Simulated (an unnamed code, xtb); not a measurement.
One start relaxed at several levels (xtb for GFN2-xTB, else the unnamed code in def2-TZVP; the unnamed code runs unrestricted): TiCl2(OSiH3) (intended: SMILES [SiH3][O][Ti]([Cl])[Cl]), reference geometry (rough xTB geometry).

```xyz
8

Ti     0.0668     1.2992     1.1572
Cl     1.8169     2.1621     1.9789
Cl    -1.6125     2.5840     1.0597
O      0.0503    -0.2027     0.3438
Si    -0.0606    -1.2557    -0.8879
H     -1.3673    -1.0380    -1.5325
H      0.0477    -2.6056    -0.3202
H      1.0586    -0.9433    -1.7989
```
Charge 0, spin multiplicity 2.

Saddle points are followed down their imaginary modes. Bonds are judged by distance (1.2 times the sum of covalent radii, 1.32 for bridging hydrogen, 1.5 where pieces are held stiffly; atoms across a flat four-ring of two O, N, S or halogen bridges, and doubly bridged s-block atoms, are not joined).

The multiplicity alone is fixed; the levels may sit in different spatial states.

| level | first stationary point | lowering from it (kcal/mol) | final structure | point group | Cl–Ti bonds (Å) | O–Si bonds (Å) | O–Ti bonds (Å) | lowest mode (cm⁻¹) | rough cost (core-s, shared machine) |
|---|---|---|---|---|---|---|---|---|---|
| GFN2-xTB | probably a shallow saddle point (29i cm⁻¹; another run reaches a lower structure with the same bonds) | 0.1 | same bonds | Cs | 2.116 | 1.624 | 1.705 | 11 | - |
| PBE | very flat minimum (lowest mode 6 cm⁻¹; its symmetry is not resolved) | 0.0 | same bonds | C1 | 2.214 to 2.215 | 1.670 | 1.788 | 6 | 600 |
| PBE0 | very flat minimum (lowest mode 11 cm⁻¹; its symmetry is not resolved) | 0.0 | same bonds | C1 | 2.211 | 1.652 | 1.777 | 11 | 2000 |

The multiplicity was held at 2; other spin states were not compared, and one may lie lower.
GFN2-xTB: Another start of this set ends 1.17 kcal/mol lower at this level (bonds 2 Cl–Ti, 3 H–Si, 1 O–Si, 1 O–Ti, 1 Si–Ti; Cs).
GFN2-xTB: This xTB method has no spin polarisation; the multiplicity only sets the occupations.
PBE, PBE0: At the end point <S²> = 0.75.
